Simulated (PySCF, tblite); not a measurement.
Isomers of C3H10O2Si2, one GFN2-xTB conformer each. Single-point energies are computed at PBE0/pcSseg-1 (PySCF, gas phase, no added dispersion term), electronic only.

```
                   SMILES  GFN2-xTB relative energy (kcal/mol)
     C=C(C[SiH3])O[SiH2]O                                 31.0
       COC[SiH2][SiH2]C=O                                127.0
     CCC(=O)O[SiH2][SiH3]                                 43.9
CO[C@@H]1C[Si@@H]1O[SiH3]                                 58.9
      C[Si]1(C)CO[SiH2]O1                                  0.0
```

Conformers: `[CH2:1]=[C:2]([CH2:3][SiH3:4])[O:5][SiH2:6][OH:7]` with C1–C2–C3–Si4 -117°, C1–C2–O5–Si6 -3°, C2–O5–Si6–O7 61°, O5–Si6–O7–H 49°; `[CH3:1][O:2][CH2:3][SiH2:4][SiH2:5][CH:6]=[O:7]` with C1–O2–C3–Si4 -174°, O2–C3–Si4–Si5 34°, C3–Si4–Si5–C6 24°, Si4–Si5–C6–O7 52°; `[CH3:1][CH2:2][C:3](=[O:4])[O:5][SiH2:6][SiH3:7]` with C1–C2–C3–O4 -2°, C2–C3–O5–Si6 179°, C3–O5–Si6–Si7 0°; `[CH3:1][O:2][C@@H:3]1[CH2:4][Si@@H:5]1[O:6][SiH3:7]` with C1–O2–C3–C4 161°, C4–Si5–O6–Si7 -41°.

Task: What does PBE0/pcSseg-1 give for the same structures?

Result: 
| SMILES | PBE0/pcSseg-1 E (Eh) | PBE0/pcSseg-1 (kcal/mol) | GFN2-xTB (kcal/mol) | point group |
| --- | --- | --- | --- | --- |
| C[Si]1(C)CO[SiH2]O1 | -849.30119 | 0.0 | 0.0 | Cs |
| C=C(C[SiH3])O[SiH2]O | -849.21425 | 54.6 | 31.0 | C1 |
| CCC(=O)O[SiH2][SiH3] | -849.21215 | 55.9 | 43.9 | near Cs |
| CO[C@@H]1C[Si@@H]1O[SiH3] | -849.16994 | 82.4 | 58.9 | C1 |
| COC[SiH2][SiH2]C=O | -849.11670 | 115.8 | 127.0 | C1 |

Both levels put the same isomer lowest; measured from each level's own lowest isomer, the values differ by up to 23.6 kcal/mol (C=C(C[SiH3])O[SiH2]O: 31.0 against 54.6). As drawn, the lowest has an Si–O bond, which the highest lacks; the highest has a C=O bond and an Si–Si bond, which the lowest lacks. Neighbours under 2.5 kcal/mol apart (C=C(C[SiH3])O[SiH2]O and CCC(=O)O[SiH2][SiH3]) can change places with a better method, another conformer or zero-point energy.

Task: Which frontier levels, dipoles and rotational constants go with these structures?

Result: 
| SMILES | HOMO (eV, PBE0/pcSseg-1) | LUMO (eV) | dipole (D) | A, B, C (MHz) |
| --- | --- | --- | --- | --- |
| C[Si]1(C)CO[SiH2]O1 | -7.85 | 0.70 | 1.67 | 2846, 1328, 1320 |
| C=C(C[SiH3])O[SiH2]O | -6.81 | 0.30 | 0.98 | 2969, 944.8, 837.5 |
| CCC(=O)O[SiH2][SiH3] | -8.08 | -0.34 | 1.84 | 3409, 1020, 807.3 |
| CO[C@@H]1C[Si@@H]1O[SiH3] | -6.14 | 0.12 | 0.85 | 2251, 1384, 1007 |
| COC[SiH2][SiH2]C=O | -6.68 | -1.08 | 1.89 | 1913, 1626, 1112 |

Task: What happens when harmonic zero-point energies from GFN2-xTB frequencies are added?

Result: 
| SMILES | ZPE (kcal/mol) | electronic (kcal/mol) | with ZPE (kcal/mol) |
| --- | --- | --- | --- |
| C[Si]1(C)CO[SiH2]O1 | 79.6 | 0.0 | 0.0 |
| C=C(C[SiH3])O[SiH2]O | 73.7 | 54.6 | 48.7 |
| CCC(=O)O[SiH2][SiH3] | 74.8 | 55.9 | 51.1 |
| CO[C@@H]1C[Si@@H]1O[SiH3] | 75.7 | 82.4 | 78.5 |
| COC[SiH2][SiH2]C=O | 74.3 | 115.8 | 110.5 |

The zero-point energies span 5.9 kcal/mol. The order is unchanged.

Wall times with 17 atoms in the input: PBE0/pcSseg-1 NMR shielding in PySCF (5 runs), 31 s to 1.8 min each. They ran on one thread of various Arm Neoverse and Intel Xeon processors. The hosts were shared, so the times are rough.
